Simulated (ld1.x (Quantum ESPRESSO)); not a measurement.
Building the ultrasoft potential for Os (LDA (PZ), scalar-relativistic).

Input for ld1.x (Quantum ESPRESSO) 7.5:

```
&input
   title='Os', zed=76., rel=1, dft='PZ', iswitch=3,
   config='[Xe] 4f14 5d5 6s0 6p0',
   nld=4, rlderiv=2.75, eminld=-8.0, emaxld=5.0, deld=0.04
 /
 &inputp
   pseudotype=3, tm=.true., lloc=-1, rcloc=0.85,
   nlcc=.false.,
   which_augfun='PSQ', rmatch_augfun_nc=.true.,
   file_pseudopw='Os.UPF', file_wfcaegen='ae.wfc', file_wfcncgen='nc.wfc', file_beta='beta', file_chi='chi', file_wfcusgen='us.wfc'
 /
8
6S  1  0   0.00   0.00  1.45  1.95  0.0
6S  1  0   0.00  -1.90  1.45  1.95  0.0
6P  2  1   0.00   0.00  2.20  2.55  0.0
6P  2  1   0.00   2.95  2.20  2.55  0.0
5D  3  2   5.00   0.00  1.65  1.80  0.0
5D  3  2   0.00  -1.35  1.65  1.80  0.0
4F  4  3  14.00   0.00  0.70  0.80  0.0
4F  4  3   0.00  -3.10  0.70  0.80  0.0
 &test
   configts(1)='4f14 5d5 6s0 6p0'
 /
```

Command:

```bash
ld1.x < Os.in > Os.out
```

Output (shortened: banner, matrices, multipoles, cross overlaps and the repeated all-electron block are left out):

```
[... start of the log left out ...]
     s(4P/4P) =  1.000000  <r> =   0.4597  <r2> =    0.2403  r(max) =   0.4250
     s(3D/3D) =  1.000000  <r> =   0.1763  <r2> =    0.0364  r(max) =   0.1450
     s(5S/5S) =  1.000000  <r> =   1.0023  <r2> =    1.1274  r(max) =   0.9110
     s(5P/5P) =  1.000000  <r> =   1.1589  <r2> =    1.5178  r(max) =   1.0323
     s(4D/4D) =  1.000000  <r> =   0.4892  <r2> =    0.2771  r(max) =   0.4357
     s(4F/4F) =  1.000000  <r> =   0.5558  <r2> =    0.3808  r(max) =   0.4042
     s(5D/5D) =  1.000000  <r> =   1.6092  <r2> =    2.9937  r(max) =   1.3255
     s(6S/6S) =  1.000000  <r> =   2.4391  <r2> =    6.6292  r(max) =   2.2128
     s(6P/6P) =  1.000000  <r> =   2.9450  <r2> =    9.6817  r(max) =   2.6692

     ------------------------ End of All-electron run ------------------------

     --------------------- Generating US pseudopotential ---------------------

      Generating local potential from pseudized AE potential:
      Matching radius rcloc =   0.8500

      Local pseudo, rcloc= 0.856 Estimated cut-off energy=    33.15 Ry
      Wfc-us  6S rcutus= 1.953  Estimated cut-off energy=    31.44 Ry
      Wfc-us  6S rcutus= 1.953  Estimated cut-off energy=    11.10 Ry
      Wfc-us  6P rcutus= 2.571  Estimated cut-off energy=    11.16 Ry
      Wfc-us  6P rcutus= 2.571  Estimated cut-off energy=    21.26 Ry
      Wfc-us  5D rcutus= 1.812  Estimated cut-off energy=    35.23 Ry
      Wfc-us  5D rcutus= 1.812  Estimated cut-off energy=    40.94 Ry
      Wfc-us  4F rcutus= 0.794  Estimated cut-off energy=   252.57 Ry
      Wfc-us  4F rcutus= 0.794  Estimated cut-off energy=   290.58 Ry

     Q pseudized with Bessel functions
     Expected ecutrho=    1247.5248 due to l1=  3   l2=  3

 %%%%%%%%%%%%%%%%%%%%%%%%%%%%%%%%%%%%%%%%%%%%%%%%%%%%%%%%%%%%%%%%%%%%%%%%%%%%%%
     Error in routine chargeps (1):
     negative rho
 %%%%%%%%%%%%%%%%%%%%%%%%%%%%%%%%%%%%%%%%%%%%%%%%%%%%%%%%%%%%%%%%%%%%%%%%%%%%%%

     stopping ...
```

The run stopped because the spherical valence density built from the smooth waves and the augmentation charge turned negative at some radius.

The run took about 0.23 s on one core of a shared server CPU.
